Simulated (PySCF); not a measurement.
Ga2H6, neutral, multiplicity 1. Atoms are numbered in the order given.

```xyz
8

Ga     0.0000     0.0000     1.3074
Ga     0.0000     0.0000    -1.3074
H      1.1770     0.0000     0.0000
H      0.0000     1.4119     1.9582
H      0.0000    -1.4119     1.9582
H     -1.1770     0.0000     0.0000
H      0.0000     1.4119    -1.9582
H      0.0000    -1.4119    -1.9582
```
Charge 0, spin multiplicity 1.

Geometry optimised at B3LYP-D3(BJ)/def2-TZVP. The isomer is the one that the SMILES or the coordinates give; other isomers of the formula were not compared.

Computed with B3LYP-D3(BJ)/def2-TZVP run with PySCF.

Frequencies are harmonic and unscaled.

```tsv
mode	ν (cm⁻¹)	IR (km/mol)	moving atoms (share of kinetic energy)
1	222	5.5	H 100 %
2	227	0.0	Ga 98 %
3	397	0.0	H 93 %
4	454	0.0	H 100 %
5	479	0.0	H 93 %
6	646	123.3	H 98 %
7	670	537.6	H 97 %
8	729	0.0	H 99 %
9	762	0.0	H 100 %
10	777	133.5	H 98 %
11	1248	231.2	H 98 %
12	1304	0.0	H 100 %
13	1333	992.4	H 99 %
14	1506	0.0	H 100 %
15	2001	124.6	H 100 %
16	2006	0.0	H 100 %
17	2015	0.0	H 98 %
18	2022	365.2	H 98 %
```
